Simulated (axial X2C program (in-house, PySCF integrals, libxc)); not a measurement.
# TsO along the bond: LDA, two-component

All values were computed with an in-house all-electron X2C program for linear molecules (integrals from PySCF). Two-component (2c) means X2C with spin–orbit coupling and atomic mean-field two-electron Coulomb and Gaunt terms. Basis: Ts dyall-cv3z [14s16p11d8f1g], O dyall-av3z [7s6p3d2f] (cores contracted in-house); Gaussian nuclei, density fitting, unrestricted open shells. Masses: Ts 294 u (mass number), O 15.995 u.

State: Ω = 3/2 (⟨Sz⟩ = 0.55, ⟨Lz⟩ = 0.95 at LDA). Dipoles are positive if O is the positive end.

Results along the bond:

```
R (Å)   μ (D)  HOMO (eV)  LUMO (eV)
1.867  -4.579      -4.34      -3.82
1.953  -4.938      -4.48      -3.95
2.017  -5.159      -4.58      -4.04
2.082  -5.342      -4.69      -4.13
2.146  -5.491      -4.80      -4.22
2.221  -5.625      -4.93      -4.32
2.296  -5.720      -5.05      -4.41
2.393  -5.788      -5.19      -4.52
2.511  -5.788      -5.20      -4.63
2.683  -5.632      -5.25      -4.79
```

The state is a single determinant with fixed occupations, the lowest that a limited PBE0 search found. Density functionals use the spin component along the axis (collinear). Without a current term, density functionals place determinants with orbital angular momentum somewhat too high.

Time and hardware: a run of the calculation behind this (2 atoms in its input) took 5.3 s on one thread of Intel Xeon at 2.3 GHz. The host was shared with other jobs, which can slow a run.
